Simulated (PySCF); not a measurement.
Match the calculated data to a structure.

All candidates are C5H12FNSi.

| technique | computed result |
| --- | --- |
| NMR, other nuclei | isotropic shieldings of nuclei other than C and H, by class: -156 (1 N), 415 (1 F), 370 (1 Si) ppm [GIAO PBE0/pcSseg-1] |
| Dipole | 3.28 D [PBE0/pcSseg-1] |
| 13C NMR | chemical shifts (computed TMS as zero) by class: 172.1 (1 C), 87.2 (1 C), 42.3 (1 C), 19.9 (1 C), 19.1 (1 C) ppm [GIAO PBE0/pcSseg-1] |
| 1H NMR | chemical shifts (computed TMS as zero) by class: 8.70 (1 H), 8.58 (1 H), 5.97 (1 H), 4.92 (1 H), 4.87 (1 H), 4.41 (1 H), 2.15 (1 H), 2.04 (1 H), 1.22 (3 H), 0.64 (1 H) ppm [GIAO PBE0/pcSseg-1] |
| Rotational structure | rotational constants A, B, C: 1.727, 1.167, 0.752 GHz [GFN2-xTB] |

Electronic properties: PySCF, gas phase, density fitting. Levels stand in brackets. Isolated species at its GFN2-xTB geometry (one conformer only). NMR values are class means; diastereotopic atoms form classes of their own.

Question: Which candidate is it?
A. `C=N[SiH2][C@@H](C)CCF`
B. `CC[C@@H]1C[Si@H](CF)N1`
C. `[H]/N=C/C(C)(C)[SiH2]CF`
D. `N[Si@@H]1CC[C@H]1CCF`

Answer: A. It is `C=N[SiH2][C@@H](C)CCF`. Numbering: `[CH2:1]=[N:2][SiH2:3][C@@H:4]([CH3:5])[CH2:6][CH2:7][F:8]`. Its formula, C5H12FNSi, gives 1 degree of unsaturation: 0 rings and 1 π bond in the structure found. 5 carbons fall into 5 classes; from least to most shielded: C=N carbon [C1] (172.1 ppm), sp3 C–F carbon [C7] (87.2 ppm), chain CH2 carbon [C6] (42.3 ppm), sp3 carbon bound to silicon [C4] (19.9 ppm), methyl carbon [C5] (19.1 ppm). Hydrogen classes from least to most shielded: 1 H on a C=N carbon, C1 (8.70 ppm), 1 H on a C=N carbon, C1 (8.58 ppm), 1 H on an sp3 C–F carbon, C7 (5.97 ppm), 1 H on an SiH2 silicon, Si3 (4.92 ppm), 1 H on an SiH2 silicon, Si3 (4.87 ppm), 1 H on an sp3 C–F carbon, C7 (4.41 ppm), 1 H on a chain CH2 carbon, C6 (2.15 ppm), 1 H on a chain CH2 carbon, C6 (2.04 ppm), 3 H on a methyl carbon, C5 (1.22 ppm), 1 H on an sp3 carbon bound to silicon, C4 (0.64 ppm). The other shieldings belong to: -156 ppm, C=N nitrogen [N2]; 415 ppm, alkyl fluorine [F8]; 370 ppm, SiH2 silicon [Si3]. The optimised geometry has point group C1 and is an asymmetric top.

The others, at the same levels:
- `CC[C@@H]1C[Si@H](CF)N1` fails: its computed 13C shifts are 80.8 (1 C), 60.4 (1 C), 41.3 (1 C), 21.5 (1 C), 11.2 (1 C) ppm, 1H shifts are 5.76 (1 H), 4.92 (1 H), 4.77 (1 H), 3.68 (1 H), 1.74 (1 H), 1.65 (1 H), 1.22 (1 H), 1.10 (1 H), 0.90 (3 H), 0.49 (1 H) ppm and rotational constant A is 4.395 GHz (against 1.727 GHz).
- `[H]/N=C/C(C)(C)[SiH2]CF` fails: it has 4 carbon classes against 5; its computed 13C shifts are 189.1 (1 C), 79.2 (1 C), 39.5 (1 C), 23.3 (2 C) ppm, 1H shifts are 10.21 (1 H), 8.09 (1 H), 4.99 (2 H), 4.19 (2 H), 1.17 (6 H) ppm and rotational constant A is 2.589 GHz (against 1.727 GHz).
- `N[Si@@H]1CC[C@H]1CCF` fails: its computed 13C shifts are 86.9 (1 C), 39.0 (1 C), 34.2 (1 C), 23.5 (1 C), 22.0 (1 C) ppm, 1H shifts are 4.99 (1 H), 4.72 (1 H), 4.62 (1 H), 2.20 (1 H), 2.19 (1 H), 1.86 (1 H), 1.57 (1 H), 1.49 (1 H), 1.40 (1 H), 1.33 (1 H), 0.70 (2 H) ppm and rotational constant A is 2.557 GHz (against 1.727 GHz).

Each candidate is one conformer, not necessarily the lowest. Dipoles, sizes and rotational constants follow the conformer. The torsions of the flexible species, by atom-mapped SMILES:
- `[CH2:1]=[N:2][SiH2:3][C@@H:4]([CH3:5])[CH2:6][CH2:7][F:8]`: C1–N2–Si3–C4 -121°, N2–Si3–C4–C5 170°, Si3–C4–C6–C7 71°, C4–C6–C7–F8 178°
- `[CH3:1][CH2:2][C@@H:3]1[CH2:4][Si@H:5]([CH2:6][F:7])[NH:8]1`: C1–C2–C3–C4 -71°, C4–Si5–C6–F7 104°
- `[H]/[N:5]=[CH:4]/[C:2]([CH3:1])([CH3:3])[SiH2:6][CH2:7][F:8]`: C1–C2–C4–N5 123°, C1–C2–Si6–C7 -53°, C2–Si6–C7–F8 163°
- `[NH2:1][Si@@H:2]1[CH2:3][CH2:4][C@H:5]1[CH2:6][CH2:7][F:8]`: C4–C5–C6–C7 178°, C5–C6–C7–F8 -175°, H–N1–Si2–C3 -94°, H–N1–Si2–C3 46°

Cost: 4 timed runs behind this (PBE0/pcSseg-1 NMR shielding; inputs of 20 atoms) took 40 s to 2.3 min of wall time each, on one thread of various Arm Neoverse and Intel Xeon processors. The hosts were shared with other jobs.
